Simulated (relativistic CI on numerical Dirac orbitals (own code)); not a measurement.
# Electric-dipole transitions in Fm80+

Computed by Dirac-Coulomb-Breit CI, separate exchange-only KLI orbitals for each configuration, a model potential for QED, unscaled Slater integrals (own radial code, finite nucleus).

Configurations in the expansion (outside the closed core [Ne]): 3s2 3p6 3d2, 3s2 3p5 3d3, 3s 3p6 3d3, 3s2 3p6 3d 4s, 3s2 3p6 3d 4p, 3s2 3p6 3d 4d, 3s2 3p5 3d2 4s, 3s2 3p6 3d 4f, 3s2 3p5 3d2 4p, 3s2 3p6 4s2, 3s2 3p5 3d2 4d, 3s2 3p6 4s 4p, 3s 3p6 3d2 4s, 3s2 3p6 3d 5s, 3s2 3p6 3d 5p, 3s 3p6 3d2 4p, 3s2 3p6 4p 4d, 3s2 3p6 3d 5d, 3s2 3p6 3d 5f, 3s2 3p6 3d 5g, 3s 3p6 3d 4s 4p, 3p6 3d4, 3p5 3d5, 3p5 3d4 4s, 3s2 3p6 4s 4d, 3s2 3p5 4s2 4d, 3p6 3d3 4s, 3p5 3d3 4s2, 3s2 3p6 4p2, 3s2 3p5 4s 4p2, 3s 3p6 3d 4s2, 3s 3p6 4s2 4p, 3s 3p6 4s2 4d. Double excitations out of closed p, d and f shells are left out; levels of such configurations are missing from the list, as are those of other unlisted configurations, and high levels can miss mixing partners. These lack a partner that the ground configuration has and come out too high: 3s2 3p5 3d2 4p, 3s2 3p5 3d2 4d.

| λ vac (Å) | Lower | Upper | A (s⁻¹) | gf | Branching (%) |
| --- | --- | --- | --- | --- | --- |
| 2.2269 | 3s2 3p6 3d2 3F_2 [1] | 3s2 3p5 3d2 4d 3D°_1 [400] | 3.90e+14 | 8.69e-01 | 95.6 |
| 2.2269 | 3s2 3p6 3d2 3F_2 [1] | 3s2 3p5 3d2 4d 3F°_2 [398] | 6.72e+14 | 2.50e+00 | 99.8 |
| 2.2269 | 3s2 3p6 3d2 3F_2 [1] | 3s2 3p5 3d2 4d 3G°_3 [397] | 4.21e+14 | 2.19e+00 | 99.6 |
| 2.2285 | 3s2 3p6 3d2 3F_2 [1] | 3s2 3p5 3d2 4d 3G°_3 [393] | 2.32e+14 | 1.21e+00 | 99.2 |
| 2.3224 | 3s2 3p6 3d2 3F_2 [1] | 3s2 3p6 3d 4f 3G°_3 [332] | 1.17e+15 | 6.62e+00 | 96.2 |
| 2.3281 | 3s2 3p6 3d2 3F_2 [1] | 3s2 3p6 3d 4f 3F°_2 [325] | 5.10e+14 | 2.07e+00 | 90.7 |
| 2.3345 | 3s2 3p6 3d2 3P_0 [2] | 3s2 3p6 3d 4f 3D°_1 [335] | 7.25e+14 | 1.78e+00 | 85.5 |
| 2.4418 | 3s2 3p6 3d2 3F_3 [3] | 3s2 3p6 3d 4f 3F°_3 [340] | 1.63e+14 | 1.02e+00 | 22.0 |
| 2.4445 | 3s2 3p6 3d2 3F_3 [3] | 3s2 3p6 3d 4f 3G°_4 [339] | 6.30e+14 | 5.08e+00 | 87.5 |
| 2.4493 | 3s2 3p6 3d2 3P_2 [4] | 3s2 3p6 3d 4f 3F°_3 [340] | 5.70e+14 | 3.59e+00 | 77.0 |
| 2.4499 | 3s2 3p6 3d2 1G_4 [5] | 3s2 3p6 3d 4f 3H°_5 [341] | 6.34e+14 | 6.27e+00 | 100.0 |
| 2.4500 | 3s2 3p6 3d2 3P_1 [6] | 3s2 3p6 3d 4f 3P°_2 [344] | 5.88e+14 | 2.65e+00 | 78.5 |
| 2.7381 | 3s2 3p6 3d2 3F_2 [1] | 3s2 3p5 3d2 4s 3G°_3 [171] | 1.48e+14 | 1.17e+00 | 99.7 |
| 2.7409 | 3s2 3p6 3d2 3F_3 [3] | 3s2 3p5 3d2 4s 3G°_4 [191] | 1.18e+14 | 1.19e+00 | 98.3 |
| 2.7455 | 3s2 3p6 3d2 1G_4 [5] | 3s2 3p5 3d2 4s 1H°_5 [199] | 1.10e+14 | 1.37e+00 | 99.7 |
| 6.1081 | 3s2 3p6 3d2 3F_2 [1] | 3s2 3p5 3d3 3D°_1 [83] | 6.51e+13 | 1.09e+00 | 72.6 |
| 6.1475 | 3s2 3p6 3d2 3F_3 [3] | 3s2 3p5 3d3 3F°_3 [91] | 2.58e+13 | 1.02e+00 | 47.2 |
| 6.1547 | 3s2 3p6 3d2 1G_4 [5] | 3s2 3p5 3d3 1F°_3 [96] | 5.02e+13 | 2.00e+00 | 90.6 |
| 6.1771 | 3s2 3p6 3d2 3F_3 [3] | 3s2 3p5 3d3 3D°_2 [90] | 4.92e+13 | 1.41e+00 | 92.4 |
| 6.1904 | 3s2 3p6 3d2 1G_4 [5] | 3s2 3p5 3d3 1G°_4 [92] | 5.79e+13 | 2.99e+00 | 79.4 |
| 6.1952 | 3s2 3p6 3d2 3P_2 [4] | 3s2 3p5 3d3 3F°_3 [91] | 2.87e+13 | 1.15e+00 | 52.5 |
| 6.2147 | 3s2 3p6 3d2 3F_4 [11] | 3s2 3p5 3d3 3G°_5 [110] | 4.36e+13 | 2.78e+00 | 99.8 |
| 6.2152 | 3s2 3p6 3d2 3F_4 [11] | 3s2 3p5 3d3 3F°_4 [109] | 4.41e+13 | 2.30e+00 | 99.9 |
| 6.2817 | 3s2 3p6 3d2 3F_2 [1] | 3s2 3p5 3d3 3F°_2 [82] | 3.63e+13 | 1.08e+00 | 99.9 |
| 6.4507 | 3s2 3p5 3d3 3H°_6 [17] | 3s 3p6 3d3 3G_5 [119] | 4.75e+13 | 3.26e+00 | 59.5 |
| 6.4752 | 3s2 3p5 3d3 3F°_3 [9] | 3s 3p6 3d3 3D_2 [97] | 5.54e+13 | 1.74e+00 | 69.3 |
| 15.674 | 3s2 3p6 3d2 1G_4 [5] | 3s2 3p5 3d3 1F°_3 [67] | 5.25e+12 | 1.35e+00 | 97.1 |
| 15.839 | 3s2 3p6 3d2 3F_2 [1] | 3s2 3p5 3d3 3F°_2 [33] | 4.45e+12 | 8.36e-01 | 99.4 |
| 15.894 | 3s2 3p6 3d2 1G_4 [5] | 3s2 3p5 3d3 1G°_4 [65] | 5.35e+12 | 1.83e+00 | 90.4 |
| 15.914 | 3s2 3p6 3d2 3F_2 [1] | 3s2 3p5 3d3 3G°_3 [31] | 4.31e+12 | 1.15e+00 | 99.1 |

Terms are leading LS components. Brackets give the number of a level in order of energy, since labels repeat. The list gives strong lines, with weight on those to low levels, without lines whose two gauges differ by over a factor of 2.5, among the lowest 400 of 2033 levels, so that lines to higher ones, which can be the strongest, are missing. Levels whose partners in the same complex of configurations lie outside the list can be far off, and so can their lines. Rates are taken at the computed energies, electric ones in the length gauge.

At this charge energies of transitions that change n are usually good to better than 1 %, and those within a shell (Δn = 0) to a few per cent.

Task: From the table, what is the radiative lifetime of 3s2 3p6 3d 4f 3F°_3?

Result: The listed rates from this level add up to about 7.33e+14 s⁻¹, 99 % of its decay; with all channels τ = 1.35e-15 s.

LS names give the leading component of a level, which can be under half, so a name can repeat, a term be missing and a line seem to break the LS rules.

Timing: the run behind this took 3.5 s (wall time) on one thread of Intel Xeon Platinum 8488C (Sapphire Rapids). The host was shared with other jobs.
